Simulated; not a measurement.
Steps of a relaxation of C₂H₄FNSi, SMILES `FC1=C([SiH3])N1` with RKS PBE-D4/def2-SVP.

```sh
$ dft run in.yaml --threads 2 --pin off --events-out ev --progress --plain --max-ram 4352MiB
```

```yaml
crystal:
  periodic: [false, false, false]
  atoms:
    - {symbol: F, position_ang: [0.969800, -1.733300, 1.017700]}
    - {symbol: C, position_ang: [1.392100, -0.904200, 0.025200]}
    - {symbol: C, position_ang: [0.580100, -0.008200, -0.586700]}
    - {symbol: Si, position_ang: [-1.063300, 0.277300, -0.465100]}
    - {symbol: N, position_ang: [1.687100, 0.421100, 0.135400]}
    - {symbol: H, position_ang: [-1.903200, -0.979500, -0.625700]}
    - {symbol: H, position_ang: [-1.451100, 0.847200, 0.869000]}
    - {symbol: H, position_ang: [-1.562000, 1.239400, -1.506100]}
    - {symbol: H, position_ang: [1.439100, 0.794000, 1.119300]}
basis:
  gaussian: {orbitals: def2-SVP}
hamiltonian: {xc: pbe, dispersion: d4}
relax: {f_tol: 0.03, max_steps: 200}
```

Positions (Å) and forces (eV/Å) along the path, 14 of 17 steps:

```xyz
9
step=1 energy=-14199.5330 eV
F     0.970   -1.733    1.018    0.805   -0.270   -0.481
C     1.392   -0.904    0.025   -2.685   -3.002   -0.122
C     0.580   -0.008   -0.587    2.389   -2.587   -1.076
Si   -1.063    0.277   -0.465   -5.862    0.488   -0.707
N     1.687    0.421    0.135    4.957    4.920    3.058
H    -1.903   -0.980   -0.626    0.191    0.081   -0.029
H    -1.451    0.847    0.869    0.394    0.130    0.267
H    -1.562    1.239   -1.506   -0.076    0.135    0.016
H     1.439    0.794    1.119   -0.113    0.105   -0.927
9
step=2 energy=-14200.4360 eV
F     1.036   -1.812    1.033    0.765   -0.074   -0.722
C     1.380   -0.934    0.058   -2.212   -0.707    0.736
C     0.584   -0.032   -0.548    1.141   -1.845   -0.518
Si   -1.142    0.273   -0.510   -2.628    0.533   -0.315
N     1.753    0.427    0.178    2.725    2.370    1.233
H    -1.951   -0.994   -0.679    0.134    0.077   -0.011
H    -1.408    0.864    0.860    0.140   -0.043    0.024
H    -1.628    1.288   -1.514    0.028   -0.052    0.033
H     1.465    0.873    1.105   -0.092   -0.258   -0.460
9
step=3 energy=-14200.9714 eV
F     1.192   -1.925    1.060    0.562    0.599   -1.199
C     1.330   -0.943    0.136   -0.755    0.456    1.814
C     0.555   -0.073   -0.478   -0.457   -0.712   -0.655
Si   -1.258    0.310   -0.563    0.284    0.241    0.408
N     1.850    0.438    0.204    0.642   -0.226   -0.252
H    -2.007   -0.974   -0.749   -0.027   -0.016   -0.022
H    -1.428    0.856    0.854   -0.220   -0.006   -0.268
H    -1.701    1.337   -1.568    0.087   -0.049    0.026
H     1.556    0.928    1.087   -0.116   -0.288    0.148
9
step=4 energy=-14201.1767 eV
F     1.315   -2.013    0.938    0.665   -0.643    0.798
C     1.279   -0.895    0.297   -0.462    1.575   -0.966
C     0.529   -0.181   -0.498   -0.124   -0.457   -0.279
Si   -1.255    0.302   -0.523    0.361    0.193   -0.118
N     1.885    0.433    0.214   -1.108   -0.053    0.801
H    -2.082   -0.928   -0.745   -0.038   -0.024    0.020
H    -1.448    0.857    0.872   -0.203    0.083   -0.087
H    -1.557    1.347   -1.554   -0.098    0.020    0.018
H     1.421    1.033    0.982    1.007   -0.694   -0.186
9
step=5 energy=-14201.2720 eV
F     1.496   -2.062    0.942   -0.002    1.823   -0.559
C     1.272   -0.870    0.332    0.631   -0.458   -0.443
C     0.480   -0.230   -0.494   -0.478    0.005    0.586
Si   -1.305    0.320   -0.547    0.428    0.071    0.005
N     1.880    0.447    0.184   -1.037   -0.796    1.862
H    -2.146   -0.905   -0.751   -0.050   -0.011   -0.008
H    -1.562    0.930    0.816   -0.081   -0.007   -0.116
H    -1.588    1.353   -1.598    0.023   -0.054   -0.025
H     1.562    0.970    1.100    0.566   -0.573   -1.303
9
step=6 energy=-14201.5200 eV
F     1.687   -2.035    0.888   -0.006    0.656   -0.408
C     1.332   -0.904    0.289   -0.239    0.650    0.005
C     0.385   -0.253   -0.350    0.419   -0.328    0.363
Si   -1.347    0.347   -0.548    0.048   -0.043    0.136
N     1.863    0.418    0.208   -0.583   -0.412    0.874
H    -2.214   -0.865   -0.744   -0.009    0.023   -0.027
H    -1.705    1.018    0.761   -0.034    0.020   -0.121
H    -1.554    1.326   -1.669    0.092   -0.048    0.001
H     1.641    0.903    1.146    0.313   -0.519   -0.822
9
step=7 energy=-14201.5226 eV
F     1.766   -2.019    0.705    0.194    0.029    0.096
C     1.313   -0.849    0.302    3.095   -1.881    1.339
C     0.325   -0.281   -0.221   -3.141    1.985   -1.226
Si   -1.380    0.328   -0.514   -0.010    0.163   -0.101
N     1.866    0.426    0.246   -0.139   -0.049    0.307
H    -2.280   -0.860   -0.713    0.036   -0.013    0.005
H    -1.836    1.113    0.693    0.024   -0.041   -0.047
H    -1.444    1.230   -1.714   -0.008   -0.021   -0.005
H     1.760    0.865    1.201   -0.052   -0.172   -0.368
9
step=9 energy=-14201.6537 eV
F     1.962   -1.986    0.659    0.057   -0.475    0.058
C     1.342   -0.891    0.310    0.475   -0.301    0.059
C     0.249   -0.332   -0.099   -0.630    0.231   -0.070
Si   -1.399    0.345   -0.508   -0.041    0.075   -0.041
N     1.776    0.409    0.236    0.187    0.429   -0.152
H    -2.336   -0.804   -0.726   -0.047   -0.060    0.010
H    -1.868    1.179    0.656   -0.030    0.001   -0.029
H    -1.376    1.216   -1.736    0.054   -0.030    0.025
H     1.738    0.819    1.190   -0.025    0.129    0.141
9
step=10 energy=-14201.6881 eV
F     1.995   -2.003    0.502    0.114   -0.094   -0.015
C     1.356   -0.876    0.298   -0.148    0.105   -0.049
C     0.197   -0.332    0.051    0.003    0.090    0.039
Si   -1.421    0.342   -0.489    0.051   -0.024   -0.052
N     1.756    0.449    0.261    0.009   -0.207   -0.189
H    -2.364   -0.812   -0.693    0.021    0.025    0.006
H    -1.954    1.254    0.580   -0.032    0.015    0.019
H    -1.281    1.134   -1.764    0.003   -0.043    0.035
H     1.805    0.799    1.236   -0.020    0.134    0.205
9
step=11 energy=-14201.6738 eV rejected
F     2.058   -1.999    0.375   -0.305    0.516   -0.063
C     1.359   -0.872    0.285   -0.592    0.015   -0.011
C     0.151   -0.353    0.169    0.814   -0.243   -0.009
Si   -1.426    0.350   -0.469    0.018   -0.034   -0.103
N     1.720    0.461    0.278   -0.055   -0.144    0.222
H    -2.386   -0.792   -0.663    0.010    0.018   -0.005
H    -2.012    1.314    0.535    0.091   -0.044   -0.097
H    -1.194    1.057   -1.794   -0.033   -0.067    0.235
H     1.818    0.787    1.267    0.052   -0.017   -0.171
9
step=14 energy=-14201.6936 eV
F     1.986   -2.011    0.433   -0.004   -0.045   -0.005
C     1.338   -0.876    0.304   -0.016    0.062   -0.035
C     0.184   -0.295    0.131   -0.046   -0.011    0.034
Si   -1.427    0.348   -0.474    0.045   -0.022    0.005
N     1.752    0.444    0.259    0.069    0.001    0.047
H    -2.337   -0.828   -0.691   -0.004   -0.002    0.000
H    -2.035    1.272    0.544    0.011   -0.002    0.004
H    -1.236    1.105   -1.760   -0.009    0.005   -0.008
H     1.864    0.796    1.235   -0.047    0.013   -0.041
9
step=15 energy=-14201.6943 eV
F     1.987   -2.012    0.427   -0.006    0.010   -0.008
C     1.341   -0.875    0.301   -0.015    0.004    0.015
C     0.183   -0.299    0.126    0.013   -0.022   -0.002
Si   -1.425    0.345   -0.475    0.031    0.011   -0.009
N     1.754    0.445    0.266    0.004    0.022    0.028
H    -2.339   -0.829   -0.688   -0.012    0.007    0.016
H    -2.013    1.279    0.547   -0.014   -0.016   -0.004
H    -1.242    1.099   -1.764   -0.003    0.002   -0.006
H     1.844    0.801    1.242    0.004   -0.018   -0.030
9
step=16 energy=-14201.6942 eV rejected
F     1.987   -2.013    0.424   -0.001   -0.005    0.014
C     1.340   -0.876    0.306   -0.016    0.009   -0.044
C     0.184   -0.300    0.124    0.000   -0.013    0.019
Si   -1.425    0.345   -0.475    0.030    0.005   -0.008
N     1.754    0.444    0.267    0.014    0.022    0.041
H    -2.339   -0.829   -0.687   -0.012    0.007    0.016
H    -2.013    1.279    0.547   -0.013   -0.016   -0.004
H    -1.243    1.099   -1.764    0.000    0.001   -0.006
H     1.843    0.803    1.242   -0.002   -0.011   -0.028
9
step=17 energy=-14201.6944 eV
F     1.987   -2.012    0.426   -0.002    0.004   -0.005
C     1.341   -0.875    0.302    0.002    0.012    0.007
C     0.184   -0.300    0.126    0.001   -0.007   -0.001
Si   -1.424    0.346   -0.475    0.010    0.003   -0.002
N     1.754    0.445    0.267    0.001   -0.001    0.014
H    -2.340   -0.828   -0.686   -0.006    0.007    0.010
H    -2.014    1.278    0.546   -0.008   -0.010   -0.005
H    -1.243    1.099   -1.765    0.000    0.002   -0.006
H     1.844    0.801    1.243    0.002   -0.009   -0.012
```

It took 32 s on 2 threads of an Arm Neoverse V1 on a shared host, with 0.15 GiB of host memory at the peak.
